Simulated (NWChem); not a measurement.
System: AlH4SCl; SMILES of its parts S.[AlH2][Cl]

Here is an NWChem input.

```
start job
memory heap 200 mb stack 900 mb global 1100 mb
geometry units angstroms noautosym nocenter noautoz
  Al    -1.065640    -0.278980     0.001889
  H     -1.777816    -0.041330     1.412425
  H     -1.782427    -0.043400    -1.406640
  Cl     0.584336    -1.668088     0.000204
  S      0.355477     1.877123    -0.002075
  H      1.202666     1.446678     0.976911
  H      1.199132     1.445445    -0.983571
end
basis spherical
  Al library 6-311g**
  H library 6-311g**
  Cl library 6-311g**
  S library 6-311g**
end
dft
  xc b3lyp
  iterations 150
end
tddft
  cis
  ecut -53.0
  nroots 6
  notriplet
end
task tddft energy
```

NWChem printed, in part:

```
             Northwest Computational Chemistry Package (NWChem) 7.3.0
             --------------------------------------------------------

                             Geometry "geometry" -> ""
                             -------------------------

 Output coordinates in angstroms (scale by  1.889725989 to convert to a.u.)

  No.       Tag          Charge          X              Y              Z
 ---- ---------------- ---------- -------------- -------------- --------------
    1 Al                  13.0000    -1.06564000    -0.27898000     0.00188900
    2 H                    1.0000    -1.77781600    -0.04133000     1.41242500
    3 H                    1.0000    -1.78242700    -0.04340000    -1.40664000
    4 Cl                  17.0000     0.58433600    -1.66808800     0.00020400
    5 S                   16.0000     0.35547700     1.87712300    -0.00207500
    6 H                    1.0000     1.20266600     1.44667800     0.97691100
    7 H                    1.0000     1.19913200     1.44544500    -0.98357100

 Effective nuclear repulsion energy (a.u.)     180.3186749175

                                 NWChem DFT Module
                                 -----------------

 Summary of "ao basis" -> "ao basis" (spherical)
 ------------------------------------------------------------------------------
       Tag                 Description            Shells   Functions and Types
 ---------------- ------------------------------  ------  ---------------------
 Al                         6-311g**                12       26   6s5p1d
 H                          6-311g**                 4        6   3s1p
 Cl                         6-311g**                12       26   6s5p1d
 S                          6-311g**                12       26   6s5p1d

            General Information
            -------------------
          SCF calculation type: DFT
          Wavefunction type:  closed shell.
          No. of atoms     :     7
          No. of electrons :    50
           Alpha electrons :    25
            Beta electrons :    25
          Charge           :     0
          Spin multiplicity:     1
          Use of symmetry is: off; symmetry adaption is: off
          Maximum number of iterations: 150
          AO basis - number of functions:   102
                     number of shells:    52
          Convergence on energy requested:  1.00D-06
          Convergence on density requested:  1.00D-05
          Convergence on gradient requested:  5.00D-04

[...]

                                NWChem TDDFT Module
                                -------------------

            General Information
            -------------------
           No. of orbitals :     204
            Alpha orbitals :     102
             Beta orbitals :     102
        Alpha frozen cores :       0
         Beta frozen cores :       0
     Alpha frozen virtuals :       0
      Beta frozen virtuals :       0
         Spin multiplicity :       1
    Number of AO functions :     102
        Use of symmetry is : off
      Symmetry adaption is : off
         Schwarz screening :  0.10D-07

              XC Information
              --------------
                  B3LYP Method XC Potential
              Hartree-Fock (Exact) Exchange   0.20
                 Slater Exchange Functional   0.80 local
             Becke 1988 Exchange Functional   0.72 non-local
       Lee-Yang-Parr Correlation Functional   0.81
           VWN I RPA Correlation Functional   0.19 local

             TDDFT Information
             -----------------
          Calculation type : Tamm-Dancoff TDDFT
         Wavefunction type : Restricted singlets
          No. of electrons :      50
           Alpha electrons :      25
            Beta electrons :      25
              No. of roots :       6
          Max subspacesize :    5200
            Max iterations :     100
               Target root :       1
           Target symmetry : none
             Energy Cutoff :-0.53D+02
      Symmetry restriction : off
                 Algorithm : Optimal
        Davidson threshold :  0.10D-03

    6 smallest eigenvalue differences (eV)
--------------------------------------------------------
  No. Spin  Occ  Vir  Irrep   E(Occ)    E(Vir)   E(Diff)
--------------------------------------------------------
    1    1    3   26 a       -56.028    -0.041  1523.487
    2    1    3   27 a       -56.028    -0.032  1523.733
    3    1    3   28 a       -56.028    -0.004  1524.489
    4    1    3   29 a       -56.028     0.010  1524.855
    5    1    3   30 a       -56.028     0.046  1525.840
    6    1    3   31 a       -56.028     0.061  1526.252
--------------------------------------------------------

  Entering Davidson iterations
  Restricted singlet excited states

  Iter   NTrls   NConv    DeltaV     DeltaE      Time
  ----  ------  ------  ---------  ---------  ---------
    1      6       0     0.77E-01   0.10+100        9.6
    2     12       0     0.14E-01   0.41E-02        9.6
    3     18       1     0.26E-02   0.12E-03        9.6
    4     23       5     0.20E-03   0.41E-05        9.2
    5     24       6     0.74E-04   0.47E-07        6.8
  ----  ------  ------  ---------  ---------  ---------
  Convergence criterion met

  Ground state a       -1103.375421816845 a.u.

  ----------------------------------------------------------------------------
  Root   1 singlet a             55.947193507 a.u.             1522.4012 eV
  ----------------------------------------------------------------------------
     Transition Moments    X  0.00499   Y  0.00892   Z -0.00001
     Dipole Oscillator Strength                    0.0038980827
     Electric Quadrupole                           0.0004940929
     Magnetic Dipole                               0.0003659923
     Total Oscillator Strength                     0.0047581678

[...]
```

Level: B3LYP/6-311G** (spherical d), restricted-window TDA. Structure relaxed at the PBE-D3(BJ)/def2-SVP level. The quadrupole and magnetic terms of the printed total strengths depend on the origin.
